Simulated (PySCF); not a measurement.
## Frontier levels across methods

Compound: C₃H₆BrFSi.
Atom-mapped SMILES: `[CH2:1]=[CH:2][CH2:3][Si@@H:4]([F:5])[Br:6]` (hydrogens: H7, H8 on C1; H9 on C2; H10, H11 on C3; H12 on Si4)

Geometry (PBE0-D3(BJ)/def2-SVP, Å), atoms numbered from 1 in this order:
```
atom  x, y, z in Å
C1     1.994   -0.180   -0.534
C2     0.990    0.518    0.002
C3    -0.109   -0.057    0.837
Si4   -1.685   -0.236   -0.148
F5    -2.851   -0.834    0.809
Br6   -2.347    1.759   -0.852
H7     2.748    0.302   -1.161
H8     2.105   -1.255   -0.359
H9     0.922    1.592   -0.207
H10   -0.332    0.575    1.713
H11    0.154   -1.063    1.209
H12   -1.554   -1.136   -1.319
```

Basis pcSseg-1 throughout (PySCF), one geometry. Isolated species at its PBE0-D3(BJ)/def2-SVP geometry (one conformer only). The calculation is non-relativistic, for bromine too.

Q: How do the orbital energies, the gap and the dipole change with the method?

A: 
```
method           kind  HOMO (eV)  LUMO (eV)  gap (eV)  μ (D)  SCF cycles
  BLYP            GGA      -6.28      -1.08      5.20   1.74          14
 B97-D            GGA      -6.41      -1.14      5.27   1.85          14
  OPBE            GGA      -6.44      -1.15      5.29   1.87          13
   PBE            GGA      -6.46      -1.26      5.20   1.80          14
   KT3            GGA      -6.47      -1.20      5.27   1.81          14
   KT2            GGA      -6.48      -1.29      5.19   1.85          14
  BP86            GGA      -6.57      -1.36      5.21   1.83          13
   LDA            LDA      -6.64      -1.51      5.13   1.86          14
 B3LYP  global hybrid      -7.37      -0.47      6.90   1.89          13
    HF   Hartree–Fock     -10.02       3.51     13.53   2.21          10
```

The HOMO spans 3.74 eV, from BLYP down to HF, and the gap runs from 5.13 eV (LDA) to 13.53 eV (HF). Over the methods BLYP (0 %), B97-D (0 %), OPBE (0 %), PBE (0 %), KT3 (0 %), KT2 (0 %), BP86 (0 %), LDA (0 %), B3LYP (20 %), HF (100 %), a straight line through the gap against the share of exact exchange rises by 0.83 eV for each 10 % (correlation coefficient 1.000). The dipole ranges from 1.74 D (BLYP) to 2.21 D (HF). This basis has no diffuse functions.

Run times: 10 timed runs behind this (inputs of 12 atoms) needed 12 to 28 s of wall time each (median 26 s), on one thread of Arm Neoverse V1. For example: HF/pcSseg-1 NMR shielding, 12 s; OPBE/pcSseg-1 NMR shielding, 25 s; BLYP/pcSseg-1 NMR shielding, 26 s; PBE/pcSseg-1 NMR shielding, 26 s; KT3/pcSseg-1 NMR shielding, 26 s; B3LYP/pcSseg-1 NMR shielding, 28 s. The times give a sense of scale, and aren't a controlled comparison. The hosts were shared with other jobs.
